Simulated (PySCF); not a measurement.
The geometry has C5v symmetry (within 0.05 Å) and had no frequency check at the DFT level, so a distortion to lower symmetry isn't ruled out.

```xyz
23

Se    -1.0330     1.6723     0.9417
B      0.5683     1.6613    -0.4415
B     -0.5889    -1.4749     0.4647
B      0.9766    -0.8338     1.0435
B     -1.0959     0.9798    -1.0569
B      0.9137     0.9107     1.2703
B     -0.5372    -0.2348     1.7129
B      0.7472    -1.2096    -0.6812
B     -0.9137    -0.7688    -1.1455
B      0.4510     0.3088    -1.5618
B      1.6193     0.2686    -0.2089
B     -1.7792    -0.1921     0.2747
H      0.8879     2.7900    -0.6839
H     -0.9953    -2.5582     0.7835
H      1.6928    -1.4574     1.7773
H     -1.8376     1.6739    -1.6917
H      1.4535     1.5607     2.1194
H     -0.9226    -0.3151     2.8443
H      1.3159    -2.1301    -1.1996
H     -1.5530    -1.3458    -1.9814
H      0.7903     0.5044    -2.6962
H      2.7964     0.4354    -0.3732
H     -2.9566    -0.2452     0.4889
```

Charge 0, multiplicity 1.

Question: Give the Mulliken and meta-Löwdin atomic charges from PySCF with PBE-D3(BJ)/def2-SVPD // PBE0-D3(BJ)/def2-SVP.

Answer: 
```tsv
atom	Mulliken (e)	meta-Löwdin (e)
Se1	0.51	0.76
B2	-1.22	-0.13
B3	-0.82	-0.12
B4	-0.82	-0.12
B5	-1.22	-0.13
B6	-1.23	-0.13
B7	-1.22	-0.13
B8	-0.75	-0.09
B9	-0.82	-0.12
B10	-0.82	-0.12
B11	-0.82	-0.12
B12	-1.22	-0.13
H13	0.94	0.05
H14	0.97	0.05
H15	0.97	0.05
H16	0.94	0.05
H17	0.94	0.05
H18	0.94	0.05
H19	0.93	0.04
H20	0.97	0.05
H21	0.97	0.05
H22	0.97	0.05
H23	0.94	0.05
```
